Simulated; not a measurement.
Reactions of CH₆SeSi, SMILES `C[Se][SiH3]`.

Gas-phase electronic energies from the program, PBE0-D4/def2-TZVP geometries. CCSD(T)/CBS is the MP2 limit (def2-TZVPP, def2-QZVPP) plus CCSD(T) − MP2 in def2-TZVPP, frozen cores. This one scheme is used for every species. Functionals use def2-TZVPP. B3LYP here is the variant with VWN-RPA as its local correlation; programs differ in this. For Ge, Se, Ti outer-core shells are correlated without core-valence functions, which leaves a few kJ/mol of doubt a bond. Scalar relativity is left out up to krypton. One conformer a species, not always the lowest.

| reaction | CCSD(T)/CBS(def2) (eV) |
| --- | --- |
| `C[Se][SiH3]` + `C[S][Ti]([Cl])([Cl])[Cl]` → `C[Se][Ti]([Cl])([Cl])[Cl]` + `CS[SiH3]` | -0.04 |
| `C[Se][SiH3]` + `OBN[SiH3]` → `OB([SiH3])N[SiH3]` + `C[SeH]` | 0.87 |
| `C[Se][SiH3]` + `ClB1CO1` → `C[Se]B1CO1` + `[SiH3]Cl` | ? |
| `C[Se][SiH3]` + `C[SiH2][Al]1[CH2][SiH2]1` → `C[SiH2][Se]C` + `[SiH3][Al]1[CH2][SiH2]1` | -0.09 |
| `C[Se][SiH3]` + `BCl` → `[SiH3][Se]BCl` + CH₄ | -1.37 |
| `C[Se][SiH3]` + `CSBCl` → `[SiH3][Se]BCl` + `CSC` | 0.11 |
| `C[Se][SiH3]` + `CC(=N)BCl` → `C[Se]BCl` + `CC(=N)[SiH3]` | ? |
| `C[Se][SiH3]` + `[AlH3]` → `[AlH2][Se][SiH3]` + CH₄ | -2.01 |
| `C[Se][SiH3]` + `[CH3][Ge]([F])([F])[Cl]` → `C[Se][Ge]([CH3])([F])[Cl]` + `F[SiH3]` | ? |
| `C[Se][SiH3]` + `CC[Si]O` → `CC[Si]O[SiH3]` + `C[SeH]` | -0.33 |

(1) Fill in the missing values. (Best estimate.)

Largest T1 diagnostic: 0.026, for `C[S][Ti]([Cl])([Cl])[Cl]`, so its coupled-cluster energy is less sure.

Answers

(1) The calculation gave: `C[Se][SiH3]` + `ClB1CO1` → `C[Se]B1CO1` + `[SiH3]Cl`: -0.23 eV; `C[Se][SiH3]` + `CC(=N)BCl` → `C[Se]BCl` + `CC(=N)[SiH3]`: -0.06 eV; `C[Se][SiH3]` + `[CH3][Ge]([F])([F])[Cl]` → `C[Se][Ge]([CH3])([F])[Cl]` + `F[SiH3]`: -0.65 eV.

Wall-clock times of runs on species here (4 to 14 atoms): PBE0-D4/def2-TZVPP single point (28 runs), 0.25 to 12 s each on 2 to 8 threads, plus one NVIDIA H100 GPU for 2 of the runs; PBE0-D4/def2-TZVP vibrational analysis (23 runs), 1.7 s to 4.2 min each on 2 to 8 threads, plus one NVIDIA H100 GPU for one of the runs. They ran on various AMD EPYC, Arm Neoverse and Intel Xeon processors (where recorded). Some hosts and some GPUs were shared, so the times are rough. The program was a development build.
